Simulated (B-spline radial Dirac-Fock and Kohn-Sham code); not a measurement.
## Ac⁺: non-radiative channels of the M3 vacancy

System: the Ac⁺ ion, [Rn] 5f1 7s1 (not the ground configuration).

Input of the calculation (task.json; shells as n, l, electrons):

```json
{"items": [{
  "Z": 89,
  "q": 1,
  "cfg": [[1, 0, 2], [2, 0, 2], [2, 1, 6], [3, 0, 2], [3, 1, 6], [3, 2, 10], [4, 0, 2], [4, 1, 6], [4, 2, 10], [4, 3, 14], [5, 0, 2], [5, 1, 6], [5, 2, 10], [5, 3, 1], [6, 0, 2], [6, 1, 6], [7, 0, 1]],
  "A": 227,
  "rrms": 5.6697,
  "do": ["binding", "quiet", "decay"],
  "holes": ["K", "L1", "L2", "L3", "M1", "M2", "M3", "M4", "M5", "N1", "N2", "N3", "N4", "N5", "N6", "N7"]
}]}
```

Launch: `python xray_run.py task.json out`

Level of theory: a relativistic independent-particle model: LDA orbitals of the hole state, radiative multipoles to third order, Auger rates from the Coulomb interaction with a continuum orbital, Dirac-Fock energies; a radial finite-basis atomic code. Kinetic energies are configuration averages from the vacuum level; the two-hole energies are estimated from single-hole states.

```
transition  kinetic energy (eV)  width (meV)  share (%)
   M3-M5N5                 6.13          936        8.5
   M3-M4N7                192.3          295        2.7
   M3-M5N6                333.6         2620       23.6
   M3-M5N7                344.2         3190       28.8
   M3-M5O1                390.1          277        2.5
   M3-M5O2                451.2          285        2.6
   M3-M5O3                495.5          314        2.8
   M3-N3N5               2307.3          246        2.2
   M3-N3N7               2642.0          209        1.9
   M3-N6N7               3253.6          213        1.9
```

Coster-Kronig rates are the weakest part of this model and often come out 1.5 to 2.5 times too large. Channels within a few eV of threshold rest on estimated energies and may be closed in reality. The listed channels hold 77 % of the non-radiative rate. Summed by principal shells, of 11.1 eV in all: MMN 65.4 %, MNN 16.2 %, MMO 12.7 %, MNO 3.4 %, MMP 1.6 %, MNP 0.4 %.
